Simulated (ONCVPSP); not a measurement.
## Cutoff test, Md (Z = 101), ONCV

ONCVPSP 4.0.1 input, shortened (lines: element, Z, core and valence counts, functional; n l f; lmax; l rc ep ncon nbas qcut; lloc lpopt rc5 dvloc0; l nproj debl; icmod fcfact rcfact), PBEsol, fully relativistic:

```
  Md 101.00   13    4  -116133      upf
    1    0    2.00
    2    0    2.00
    2    1    6.00
    3    0    2.00
    3    1    6.00
    3    2   10.00
    4    0    2.00
    4    1    6.00
    4    2   10.00
    4    3   14.00
    5    0    2.00
    5    1    6.00
    5    2   10.00
    5    3   13.00
    6    0    2.00
    6    1    6.00
    7    0    2.00
    3
    0    2.00    0.00    4    9    6.50
    1    2.00    0.00    4    7    8.30
    2    1.60    0.15    3    7    5.90
    3    0.90    0.00    4    7   14.40
    4    5    0.65    0.00
    0    2    0.80
    1    2    1.10
    2    2    0.80
    3    2    3.20
    3    1.75    1.75
```

Open shells are filled in proportion to 2j + 1.

For each optimised wave give the share of its norm inside rc, the residual kinetic energy above qcut (Ha) and the cutoffs (Ha) for errors of 10, 1, 0.1 and 0.01 mHa per electron.

```tsv
wave	norm inside rc	residual KE	10 mHa	1 mHa	0.1 mHa	0.01 mHa
6s	0.958	1.4e-06	11.1	14.6	17.2	19.2
7s	0.056	1.2e-06	8.2	13.1	16.3	18.9
6p j=3/2	0.748	6.2e-08	14.1	19.2	23.5	27.0
p projector 2 j=3/2	0.101	9.9e-09	11.5	17.7	22.3	26.0
6p j=1/2	0.902	7.5e-08	12.7	19.2	23.8	27.4
p projector 2 j=1/2	0.081	2.7e-08	6.3	17.6	22.9	27.0
d projector 1 j=5/2	0.163	4.1e-05	4.7	6.7	13.5	76.7
d projector 2 j=5/2	0.115	1.2e-03	5.2	19.3	89.8	133.0
d projector 1 j=3/2	0.195	2.5e-05	5.3	7.5	15.2	25.2
d projector 2 j=3/2	0.126	4.8e-04	5.6	7.9	82.8	126.0
5f j=7/2	0.406	3.8e-04	78.9	96.0	194.1	254.6
f projector 2 j=7/2	0.048	2.4e-04	69.1	91.4	111.9	263.5
5f j=5/2	0.436	4.6e-04	80.5	97.3	204.9	256.4
f projector 2 j=5/2	0.048	2.4e-04	70.2	91.9	111.4	252.1
```

The occupied waves need 97 Ha and 205 Ha for 1 and 0.1 mHa. Note: ghosts flagged at negative energy: s at -1160.6 eV, s at -66.2 eV, p3/2 at -812.4 eV, d5/2 at -230.1 eV, p1/2 at -643.4 eV and 1 more; no localised positive-energy state flagged. A true bound ghost makes a file unfit for plane-wave use. 1 of 4 tests not solved or not reliable.

The ONCVPSP run behind this needed 10 s (wall time) on one thread (processor not recorded).
